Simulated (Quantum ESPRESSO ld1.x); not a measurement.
Results of a calculation; reference values are marked as such.
Question: The aim is neutral nobelium in [Rn] 5f14 7s2. What will ld1.x (Quantum ESPRESSO 7.5) do with this input?

```
 &input
    iswitch=1,
    rel=1,
    lsd=1,
    dft='PW',
    config='[Rn] 5f14 7s2',
    verbosity='high',
    atom='D2',
    prefix='ld1',
    max_out_wfc=37,
    file_charge='ld1.rho',
 /
```

Answer: Crashed. The symbol names no element; the program warns, takes a nuclear charge of zero and dies without a result.

Output (excerpt):

```
     Program LD1 v.7.5 starts

WARNING: Atom  D not found
```

Run on one thread of a shared host, so times are rough (Intel(R) Xeon(R) Processor @ 2.60GHz): 0.62 s of CPU time, 0.64 s wall.
